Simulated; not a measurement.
Task: Coulomb parameter of the 4d shell of the cadmium ion Cd3+ in the model configuration [Kr] 4d8 5s1, as a second difference U = [E(n + 1) + E(n - 1) - 2 E(n)] / (1)^2 with all orbitals relaxed. "Bare": the charge of the atom changes with n. "Screened": the 5s shell takes up the change at fixed total charge, which measures U(4d,4d) + U(5s,5s) - 2 U(4d,5s). All-electron calculation, Dirac Kohn-Sham, LDA (Slater exchange, Perdew-Wang correlation), spin-unpolarised, spherical densities, finite nucleus; open shells are shared between the two j in proportion to 2j + 1; Fermi nuclear charge, rms radius 4.6087 fm. Program: a radial shooting solver on a logarithmic mesh with Libxc functionals. Estimate both.

Result: U(bare) = 16.372 eV, U(screened by 5s) = 2.659 eV.

Time and hardware: 5 timed runs behind this needed 0.09 s of wall time each, on one thread (processor not recorded).
